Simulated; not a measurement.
The gradient vanishes at this geometry of BF2.

```xyz
3

B      0.0000     0.0000     0.0000
F      0.0000     0.0000     1.3249
F      0.0000     0.0000    -1.3249
```
Charge 0, spin multiplicity 2.

Is this stationary point a minimum or a saddle point for PBE/def2-TZVP, unrestricted as run? Give the evidence from the Hessian.

Saddle of order 2, 1456i, 1456i cm⁻¹. Vibrational wavenumbers (cm⁻¹): 1456i, 1456i, 668, 1286. The lowest imaginary mode moves mainly B1. Stepping along it and relaxing lowers the energy by 46.4 kcal/mol: the bonds are kept, in a shape that is bent, 121° (that point against this one: sorted bond angles differing by up to 59°), and the point group is then C2v (minimum). At the final point <S²> = 0.75.
